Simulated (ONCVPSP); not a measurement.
# Building the ONCV potential for Al (LDA (Perdew-Wang 92), scalar-relativistic).

Input for ONCVPSP 4.0.1:

```
# ATOM AND REFERENCE CONFIGURATION
# atsym  z   nc   nv     iexc    psfile
  Al 13.00    3    2  -001012      upf
#
#   n    l    f
    1    0    2.00
    2    0    2.00
    2    1    6.00
    3    0    1.75
    3    1    1.25
#
# PSEUDOPOTENTIAL AND OPTIMIZATION
# lmax
    1
#
#   l,   rc,      ep,       ncon, nbas, qcut
    0    1.75    0.00    4    7    4.20
    1    2.10    0.00    3    8    4.30
#
# LOCAL POTENTIAL
# lloc, lpopt,  rc(5),   dvloc0
    4    5    1.70    6.00
#
# VANDERBILT-KLEINMAN-BYLANDER PROJECTORs
# l, nproj, debl
    0    2    1.90
    1    1    0.60
#
# MODEL CORE CHARGE
# icmod, fcfact, rcfact
    3    2.25    1.75
#
# LOG DERIVATIVE ANALYSIS
# epsh1, epsh2, depsh
   -2.00    5.00    0.02
#
# OUTPUT GRID
# rlmax, drl
    6.00    0.01
#
# TEST CONFIGURATIONS
# ncnf
    4
# nvcnf
#   n    l    f
    2
    3    0    2.00
    3    1    1.00
#
    2
    3    0    2.00
    3    1    0.00
#
    2
    3    0    1.00
    3    1    0.00
#
    2
    3    0    2.00
    3    1    0.50
#
```

Command:

```bash
oncvpsp.x < Al.dat > Al.out
```

The program printed (shortened: citation, most of the input echo, consistency checks and plot data are left out):

```
ONCVPSP  (Optimized Norm-Conservinng Vanderbilt PSeudopotential)
scalar-relativistic version 4.0.1

#   n    l    f        energy (Ha)
    1    0    2.00    -5.5299427E+01
    2    0    2.00    -3.9679319E+00
    2    1    6.00    -2.5792368E+00
    3    0    1.75    -2.9592893E-01
    3    1    1.25    -1.0841558E-01

Reference configufation results
  iterations    24
  all-electron total energy (Ha)   -2.41719400D+02

Begin loop to  construct optimized pseudo wave functions
and semi-local pseudopoentials for all angular momenta

   Wellstate for l =  0  n =  5
     eigenvalue =   1.6041
     asymptotic potential =   2.1041
     half-point radius =  4.4021

Calculating optimized projector #   1

 for l=   0

    Fraction of norm inside rc  0.221896
    Optimizing pswf for qcut=   4.21 a_B^-1,  ecut=   8.87 Ha
    Residual kinetic energy error=  3.89D-05 Ha

    Energy error per electron        Cutoff
         Ha          eV             Ha
         0.01000     0.27211        3.72
         0.00100     0.02721        6.01
         0.00010     0.00272        7.82
         0.00001     0.00027       33.23

Calculating optimized projector #   2

 for l=   0

    Fraction of norm inside rc  0.115693
    Optimizing pswf for qcut=   4.21 a_B^-1,  ecut=   8.87 Ha
    Residual kinetic energy error=  3.53D-03 Ha

    Energy error per electron        Cutoff
         Ha          eV             Ha
         0.01000     0.27211        5.67
         0.00100     0.02721       38.72
         0.00010     0.00272       55.40
         0.00001     0.00027       65.40

Calculating optimized projector #   1

 for l=   1

    Fraction of norm inside rc  0.187684
    Optimizing pswf for qcut=   4.29 a_B^-1,  ecut=   9.22 Ha
    Residual kinetic energy error=  1.34D-06 Ha

    Energy error per electron        Cutoff
         Ha          eV             Ha
         0.01000     0.27211        1.33
         0.00100     0.02721        2.23
         0.00010     0.00272        5.21
         0.00001     0.00027        7.64

Construct Vanderbilt / Kleinmman-Bylander projectors

B matrix Hermiticity error, ll=   0
   1   2   -6.2736E-05

  Orthonormal projector coefficients  8.6818E+00 -1.1364E+00

Model core correction analysis
  based on d2Exc/dn_idn_j

d2excae - all-electron derivatives

   -3.567409D-02   -2.714954D-02
   -2.715087D-02   -2.748286D-02

d2excps - pseudofunction derivatives with no core correction

   -4.174767D-02   -2.998248D-02
   -2.998719D-02   -2.879807D-02

rms 2nd derivative error    3.697583E-03

rmatch, rhocmatch    1.4115    0.3370

Teter function model core charge with specified parameters

d2excps - pseudofunction derivatives with core correction

   -3.459283D-02   -2.634512D-02
   -2.634477D-02   -2.685460D-02

rms 2nd derivative error    8.456826E-04

Pseudoatom total energy   -1.938372

Diagnostic tests using Vanderbilt-Kleinman-Bylander pseudopotentials
  1 or more projectors used as specified by nproj input data

   l    rcore       rmatch      e in        delta e   norm test  slope test

   0   1.7506772   1.8038316  -0.2959289  -0.0000004   1.0000194   1.0000111
   0   1.7506772   1.8038316   1.6040711   0.0000034   1.0001317   1.0001317

   1   2.1073831   2.1713678  -0.1084156   0.0000005   1.0000031   0.9999988

 Testing for bound ghosts
   n   l    E NL Schr. Eq   E Basis Diag.   E Cutoff

   1   0       -0.295929       -0.279826     60.66

   2   1       -0.108415       -0.088785     49.57

 Testing for highly-localized positive-energy ghosts
       l    <radius>/rc     E Basis Diag.   E Cutoff

Test configuration 0

   n   l     f        eae           eps        diff
   1   0  2.0000  -55.29942725
   2   0  2.0000   -3.96793191
   2   1  6.0000   -2.57923683
   3   0  1.7500   -0.29592893   -0.29592936   -4.24D-07
   3   1  1.2500   -0.10841558   -0.10841511    4.74D-07

    Total energies and differences
      AE_ref= -2.41719400D+02  AE_tst= -2.41719400D+02  dif=  0.00D+00
      PS_ref= -1.93837215D+00  PS_tst= -1.93837215D+00  dif= -4.44D-16
      PSP excitation error=  4.44D-16

Test configuration 1

   n   l     f        eae           eps        diff
   1   0  2.0000  -55.28193956
   2   0  2.0000   -3.95085762
   2   1  6.0000   -2.56228932
   3   0  2.0000   -0.28775247   -0.28771021    4.23D-05
   3   1  1.0000   -0.10230788   -0.10229932    8.57D-06

    Total energies and differences
      AE_ref= -2.41719400D+02  AE_tst= -2.41766020D+02  dif= -4.66D-02
      PS_ref= -1.93837215D+00  PS_tst= -1.98498959D+00  dif= -4.66D-02
      PSP excitation error= -3.03D-06

Test configuration 2

   n   l     f        eae           eps        diff
   1   0  2.0000  -55.59509056
   2   0  2.0000   -4.25826699
   2   1  6.0000   -2.87010140
   3   0  2.0000   -0.54817653   -0.54873808   -5.62D-04

    Total energies and differences
      AE_ref= -2.41719400D+02  AE_tst= -2.41551372D+02  dif=  1.68D-01
      PS_ref= -1.93837215D+00  PS_tst= -1.77017434D+00  dif=  1.68D-01
      PSP excitation error= -1.70D-04

Test configuration 3

   n   l     f        eae           eps        diff
   1   0  2.0000  -56.06049498
   2   0  2.0000   -4.70961759
   2   1  6.0000   -3.32137754
   3   0  1.0000   -0.87938017   -0.88313249   -3.75D-03

    Total energies and differences
      AE_ref= -2.41719400D+02  AE_tst= -2.40839522D+02  dif=  8.80D-01
      PS_ref= -1.93837215D+00  PS_tst= -1.05649743D+00  dif=  8.82D-01
      PSP excitation error= -2.00D-03

Test configuration 4

   n   l     f        eae           eps        diff
   1   0  2.0000  -55.42529014
   2   0  2.0000   -4.09222798
   2   1  6.0000   -2.70381688
   3   0  2.0000   -0.41075087   -0.41085294   -1.02D-04
   3   1  0.5000   -0.21235058   -0.21245855   -1.08D-04

    Total energies and differences
      AE_ref= -2.41719400D+02  AE_tst= -2.41688028D+02  dif=  3.14D-02
      PS_ref= -1.93837215D+00  PS_tst= -1.90697758D+00  dif=  3.14D-02
      PSP excitation error= -2.29D-05
```

The run took about 2.6 s on one core of a shared server CPU.
